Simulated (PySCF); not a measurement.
Br₃Ge, charge +1, singlet, at a GFN2-xTB geometry (a state made from the parent by changing its charge), with bond 3-2 at 1.6 times its length; DF-HF/6-31G run with PySCF.

Input for PySCF:
```python
from pyscf import gto, scf

mol = gto.M(
    atom='''
Br    2.15381486   -0.76656861    0.03488864
Ge    0.00000000    0.00000000    0.00000000
Br   -2.78566731   -2.37130922   -0.00487403
Br   -0.41277279    2.24863687   -0.03184237
''',
    basis='6-31g',
    charge=1,
    verbose=4,
)

mf = scf.RHF(mol)
mf.init_guess = '1e'
mf = mf.density_fit(auxbasis='def2-universal-jkfit')
mf.kernel()
```

Task: What does PySCF print? Leave out banner, timings and long lists.

Result: 
```
PySCF version 2.14.0

[INPUT] verbose = 4
[INPUT] num. atoms = 4
[INPUT] num. electrons = 136
[INPUT] charge = 1
[INPUT] spin (= nelec alpha-beta = 2S) = 0
[INPUT] symmetry False subgroup None
[INPUT] Mole.unit = angstrom
[INPUT] Symbol           X                Y                Z      unit          X                Y                Z       unit  Magmom
[...]
nuclear repulsion = 1093.75263789853
number of shells = 44
number of NR pGTOs = 360
number of NR cGTOs = 108
basis = 6-31g
ecp = {}

******** <class 'pyscf.df.df_jk.DFRHF'> ********
method = DFRHF
initial guess = 1e
damping factor = 0
level_shift factor = 0
DIIS = <class 'pyscf.scf.diis.CDIIS'>
diis_start_cycle = 1
diis_space = 8
diis_damp = 0
SCF conv_tol = 1e-09
SCF conv_tol_grad = None
SCF max_cycles = 50
direct_scf = False
Set gradient conv threshold to 3.16228e-05
Initial guess from hcore.
[...]
******** <class 'pyscf.df.df.DF'> ********
auxbasis = def2-universal-jkfit
init E= -9597.77136167422
[...]
cycle= 1 E= -9497.13266600515  delta_E=  101  |g|=   36  |ddm|= 94.1

WARN: HOMO -5.01182071997878 == LUMO -5.01178607245338

cycle= 2 E= -9397.75912700113  delta_E= 99.4  |g|=   10  |ddm|= 90.5
[...]
cycle= 3 E= -9365.63469176078  delta_E= 32.1  |g|=   32  |ddm|= 70.1
[...]
cycle= 4 E= -9123.41391866488  delta_E=  242  |g|= 33.4  |ddm|= 22.7
[...]
cycle= 5 E= -9363.76042892969  delta_E= -240  |g|= 32.6  |ddm|=   22
[...]
cycle= 6 E= -9368.27248955611  delta_E= -4.51  |g|= 30.6  |ddm|= 1.29

WARN: HOMO 2.05106370581495 == LUMO 2.05132844175205

cycle= 7 E= -9233.87265817581  delta_E=  134  |g|= 31.8  |ddm|= 17.2
[...]
cycle= 8 E= -9234.17040983092  delta_E= -0.298  |g|= 31.8  |ddm|= 0.0902
[...]
cycle= 9 E= -9239.28634511985  delta_E= -5.12  |g|= 34.8  |ddm|= 1.23
[...]
cycle= 10 E= -9364.44311127773  delta_E= -125  |g|= 32.6  |ddm|= 17.4
[...]
cycle= 11 E= -9111.85904904462  delta_E=  253  |g|= 13.3  |ddm|= 66.5
[...]
cycle= 12 E= -9350.27700078793  delta_E= -238  |g|= 16.6  |ddm|= 53.8
[...]
cycle= 13 E= -9646.42232981646  delta_E= -296  |g|= 7.08  |ddm|= 27.4
[...]
cycle= 14 E= -9630.27460555873  delta_E= 16.1  |g|= 10.8  |ddm|= 37.1
[...]
cycle= 15 E= -9776.61540620556  delta_E= -146  |g|= 3.01  |ddm|= 28.3
[...]
cycle= 16 E= -9765.82696966908  delta_E= 10.8  |g|= 4.22  |ddm|= 27.8
[...]
cycle= 17 E= -9789.89933452898  delta_E= -24.1  |g|= 1.32  |ddm|= 25.1
[...]
cycle= 18 E= -9785.1203082256  delta_E= 4.78  |g|= 2.17  |ddm|= 7.44
[...]
[...]
[...]
cycle= 22 E= -9790.69192328681  delta_E= -0.235  |g|= 0.277  |ddm|= 1.12
[...]
cycle= 23 E= -9790.71584810703  delta_E= -0.0239  |g|= 0.112  |ddm|= 0.413
[...]
cycle= 24 E= -9790.72153928805  delta_E= -0.00569  |g|= 0.0286  |ddm|= 0.282
[...]
cycle= 25 E= -9790.72209470118  delta_E= -0.000555  |g|= 0.00885  |ddm|= 0.129
[...]
cycle= 26 E= -9790.72405484567  delta_E= -0.00196  |g|= 0.0222  |ddm|= 0.212
[...]
cycle= 27 E= -9790.72205923437  delta_E= 0.002  |g|= 0.00387  |ddm|= 0.253
[...]
cycle= 28 E= -9790.72213369573  delta_E= -7.45e-05  |g|= 0.00308  |ddm|= 0.0468
[...]
cycle= 29 E= -9790.72219106445  delta_E= -5.74e-05  |g|= 0.0031  |ddm|= 0.0262
[...]
cycle= 30 E= -9790.72199626368  delta_E= 0.000195  |g|= 0.00294  |ddm|= 0.0913
[...]
cycle= 31 E= -9790.7216337893  delta_E= 0.000362  |g|= 0.00879  |ddm|= 0.223
[...]
cycle= 32 E= -9790.72147321946  delta_E= 0.000161  |g|= 0.0165  |ddm|= 0.074
[...]
cycle= 33 E= -9790.72162632983  delta_E= -0.000153  |g|= 0.00679  |ddm|= 0.0529
[...]
cycle= 34 E= -9790.7215634017  delta_E= 6.29e-05  |g|= 0.00714  |ddm|= 0.0789
[...]
cycle= 35 E= -9790.72149440141  delta_E= 6.9e-05  |g|= 0.00883  |ddm|= 0.0757
[...]
cycle= 36 E= -9790.72180587323  delta_E= -0.000311  |g|= 0.00527  |ddm|=  0.3
[...]
cycle= 37 E= -9790.72178273694  delta_E= 2.31e-05  |g|= 0.00528  |ddm|= 0.0161
[...]
cycle= 38 E= -9790.72176753329  delta_E= 1.52e-05  |g|= 0.00635  |ddm|= 0.00723
[...]
cycle= 39 E= -9790.72164403756  delta_E= 0.000123  |g|= 0.00495  |ddm|= 0.119
[...]
cycle= 40 E= -9790.721536278  delta_E= 0.000108  |g|= 0.00525  |ddm|= 0.142
[...]
cycle= 41 E= -9790.72150299027  delta_E= 3.33e-05  |g|= 0.00579  |ddm|= 0.0394
[...]
cycle= 42 E= -9790.7215971654  delta_E= -9.42e-05  |g|= 0.00389  |ddm|= 0.116
[...]
cycle= 43 E= -9790.72162646485  delta_E= -2.93e-05  |g|= 0.00473  |ddm|= 0.0442
[...]
cycle= 44 E= -9790.72163004111  delta_E= -3.58e-06  |g|= 0.00632  |ddm|= 0.0172
[...]
cycle= 45 E= -9790.72162398501  delta_E= 6.06e-06  |g|= 0.00543  |ddm|= 0.0152
[...]
cycle= 46 E= -9790.7216257986  delta_E= -1.81e-06  |g|= 0.00566  |ddm|= 0.00461
[...]
cycle= 47 E= -9790.72186971623  delta_E= -0.000244  |g|= 0.00996  |ddm|= 0.219
[...]
cycle= 48 E= -9790.72161422744  delta_E= 0.000255  |g|= 0.0076  |ddm|= 0.215
[...]
cycle= 49 E= -9790.72162049364  delta_E= -6.27e-06  |g|= 0.00767  |ddm|= 0.00808
[...]
cycle= 50 E= -9790.72121554462  delta_E= 0.000405  |g|= 0.0169  |ddm|= 0.301
SCF not converged.
SCF energy = -9790.72121554462
```

The run did not converge; its last values are not results.
